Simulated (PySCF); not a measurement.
The dipole of 3-chloropyridine, `Clc1cnccc1` from its density and from atomic charges.

Coordinates (PBE0-D3(BJ)/def2-SVP, Å) and charges (e) from the PBE0/pcSseg-1 density (PySCF):

```csv
atom,x,y,z,Mulliken,IAO,Hirshfeld,ESP-fitted
Cl1,2.872,0.916,-0.090,-0.0738,-0.0200,-0.0244,-0.0279
C2,1.257,0.304,-0.043,-0.3233,-0.0426,+0.0094,-0.4967
C3,0.168,1.170,-0.018,+0.1096,-0.1318,-0.0402,+0.4076
C4,-1.107,0.612,0.021,-0.1835,-0.1708,-0.0452,-0.6698
C5,-1.229,-0.777,0.032,+0.1469,-0.0135,+0.0175,+0.5578
N6,-0.184,-1.600,0.007,-0.4095,-0.2624,-0.1544,-0.7376
C7,1.034,-1.076,-0.030,+0.2677,-0.0162,+0.0085,+0.6301
H8,0.323,2.251,-0.028,+0.1116,+0.1706,+0.0604,+0.0670
H9,-1.994,1.248,0.042,+0.1128,+0.1636,+0.0604,+0.2297
H10,-2.219,-1.245,0.062,+0.1184,+0.1583,+0.0552,+0.0283
H11,1.887,-1.764,-0.050,+0.1231,+0.1648,+0.0528,+0.0115
```

Task: What dipole does each set of charges give (1 e·Å = 4.803 D), and what does the density give?

Result: The full density gives (-1.24, 1.67, 0.03) D, 2.08 D in size; dipole vectors point from the negative to the positive end.

```tsv
scheme	μx	μy	μz	size (D)	share of the full size (%)	angle to the full dipole (°)
Mulliken	-2.14	0.63	0.06	2.23	107	37
IAO	-1.00	1.24	0.02	1.59	76	2
Hirshfeld	-0.59	0.86	0.01	1.05	50	2
ESP-fitted	-1.30	1.64	0.03	2.09	101	2
```

Task: Which set comes closest?

Result: Length of the difference vector: ESP-fitted 0.06 D, IAO 0.50 D, Hirshfeld 1.04 D, Mulliken 1.37 D. Closest: ESP-fitted. The schemes that divide the density aren't constrained to reproduce the dipole.

Task: What is left for the Hirshfeld atoms' own dipoles?

Result: The Hirshfeld atoms' densities add up to the full density, so μ = Σ q r + Σ (atomic dipoles). The atomic dipoles sum to (-1.24, 1.67, 0.03) − (-0.59, 0.86, 0.01) = (-0.65, 0.81, 0.02) D, 1.04 D in size.

Task: With the origin at the mean of the coordinates, (0.074, 0.003, -0.009) Å, which are the largest single terms, by size, of the IAO dipole along the direction of the full one?

Result: H11 -1.98, H9 +1.76, N6 +1.43, H8 +1.35, C4 -0.98 D; all 11 atoms together +1.59 D. The single terms depend on the origin, their sum doesn't.

Task: Give the size of the full dipole in other units.

Result: 2.08 D = 0.819 au = 0.433 e·Å = 6.94 × 10⁻³⁰ C·m.

Geometry: PBE0-D3(BJ)/def2-SVP; no solvent, vibrations or thermal averaging.

The PBE0/pcSseg-1 NMR shielding run behind this (11 atoms in its input) needed 12 s on one thread (processor not recorded).
